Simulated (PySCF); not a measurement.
**Static response to an electric field**

Compound: C₅H₆F₃P.
SMILES with atom numbers: `[F:1][C:2]([F:3])([F:4])[C:5]1=[CH:6][CH2:7][PH:8][CH2:9]1` (hydrogens: H10 on C6; H11, H12 on C7; H13 on P8; H14, H15 on C9)

Structure used (GFN2-xTB), in Å, numbered top down from 1:
```
atom  x, y, z in Å
F1     2.6648    0.3694   -0.6177
C2     1.9463   -0.3787    0.2418
F3     2.4122   -0.0802    1.4694
F4     2.2823   -1.6550    0.0070
C5     0.4797   -0.1223    0.1183
C6    -0.4238   -1.0393   -0.1977
C7    -1.8399   -0.5695   -0.2279
P8    -1.7750    1.3048   -0.2410
C9    -0.0189    1.2630    0.4075
H10   -0.1879   -2.0719   -0.3992
H11   -2.3648   -0.9171    0.6685
H12   -2.3906   -0.9478   -1.0907
H13   -1.3712    1.3681   -1.5850
H14    0.5938    2.0349   -0.0625
H15   -0.0115    1.4495    1.4871
```

Level: CAM-B3LYP/def2-SVPD (PySCF), static field, nuclei fixed, core orbitals frozen in the response. The polarisability tensor in these axes (au):

```
x   93.15  0.60  5.70
y    0.60 84.26  1.84
z    5.70  1.84 67.97
```

Question: Diagonalise the tensor; give its mean and Δα, where Δα² is half the sum of the squared differences of the eigenvalues.

Answer: Principal values 66.58, 84.32 and 94.48 au; mean 81.79 au = 12.12 Å³ = 13.49 × 10⁻⁴⁰ C²·m²/J; Δα = 24.45 au (30 % of the mean).

Question: What is the dipole moment, and where does it point?

Answer: (-2.20, -0.48, -0.37) D, 2.28 D in size, pointing from the negative to the positive side. Measured along this direction, the outermost atoms are F3 and F1 at the negative end and H12 at the positive end.

Question: Form Σ f/ω² (atomic units) for the 8 lowest TDDFT singlets, given as eV and f, and set it beside the mean polarisability, which is this sum over all singlets: 5.98, 0.0011; 6.60, 0.0355; 6.73, 0.0329; 6.99, 0.1870; 7.32, 0.0092; 7.69, 0.1188; 7.79, 0.0628; 7.99, 0.0293.

Answer: They add up to 6.73 au, 8.2 % of the 81.79 au; the largest single term is 2.84 au, from the state at 6.99 eV. Terms in order: 0.02, 0.60, 0.54, 2.84, 0.13, 1.49, 0.77, 0.34 au. Higher excitations give the rest. The strengths listed sum to 0.477.

Question: How large is μ²/3kT at 273 K beside α?

Answer: In Gaussian units μ²/3kT = 45.91 Å³ against 12.12 Å³, a ratio of 3.79; the Debye molar polarisation (4π/3)N_A(α + μ²/3kT) is 146.4 cm³/mol, leaving out the vibrational part.

Question: What molar refraction does this α imply?

Answer: Lorentz–Lorenz: R = (4π/3)N_A α = 2.5225 cm³/(mol·Å³) × 12.12 Å³ = 30.6 cm³/mol, in the limit of long wavelengths.

Question: What are the principal values of the traceless quadrupole moment, Θ = ½Σq(3rr − r²1), about the centre of nuclear charge?

Answer: -10.62, 2.36, 8.26 D·Å. The values depend on the origin, since the dipole doesn't vanish. The electronic extent ⟨r²⟩ about the same centre is 1459 bohr², a root-mean-square distance of 2.29 Å for the 78 electrons.

Isolated species at its GFN2-xTB geometry (one conformer only).

Timing: the TDDFT CAM-B3LYP/def2-SVPD run behind this (15 atoms in its input) took 68 s (wall time) on one thread of Arm Neoverse V1, with a peak memory of 1.1 GiB. The host was shared, so the time is rough.
